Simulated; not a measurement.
Ligand-field states of Cu(tn)(CN)2 (C5H10CuN4) at its PBE-D4/def2-SVP geometry (relaxed as a doublet).

| atom | x (Å) | y (Å) | z (Å) |
| --- | --- | --- | --- |
| Cu1 | -0.002 | 1.092 | -1.159 |
| N2 | 0.681 | 1.079 | 0.844 |
| C3 | 1.029 | -0.216 | 1.455 |
| C4 | -0.144 | -1.199 | 1.450 |
| C5 | -0.624 | -1.649 | 0.069 |
| N6 | -1.262 | -0.560 | -0.693 |
| H7 | 1.487 | 1.720 | 0.801 |
| H8 | -0.028 | 1.580 | 1.400 |
| H9 | 1.874 | -0.643 | 0.874 |
| H10 | 1.393 | -0.086 | 2.499 |
| H11 | 0.164 | -2.100 | 2.018 |
| H12 | -0.998 | -0.768 | 2.022 |
| H13 | -1.315 | -2.514 | 0.187 |
| H14 | 0.236 | -2.010 | -0.534 |
| H15 | -2.138 | -0.258 | -0.242 |
| H16 | -1.502 | -0.869 | -1.648 |
| C17 | -0.056 | 0.479 | -2.997 |
| N18 | -0.254 | -0.082 | -4.016 |
| C19 | 0.523 | 2.955 | -1.242 |
| N20 | 0.936 | 4.049 | -1.090 |

CASSCF(9,5) on the Cu 3d shell in def2-SVP, averaged with equal weights over 5 doublets, then SC-NEVPT2; no spin–orbit coupling. The space holds no ligand orbitals and no second d shell, so covalent complexes are described poorly.

Problem. Estimate the states' energies above the lowest.

Solution. 
| state | CASSCF (cm⁻¹) | NEVPT2 (cm⁻¹) |
| --- | --- | --- |
| doublet 1 | 0 | 0 |
| doublet 2 | 10050 | 14868 |
| doublet 3 | 11595 | 16433 |
| doublet 4 | 11740 | 16637 |
| doublet 5 | 12198 | 17118 |
The lowest NEVPT2 state is a doublet. Run time 23 s (2 threads of AMD EPYC 7R13 on a shared host and a share (18 GiB) of an NVIDIA H100 80GB HBM3), peak host memory 1.5 GiB.
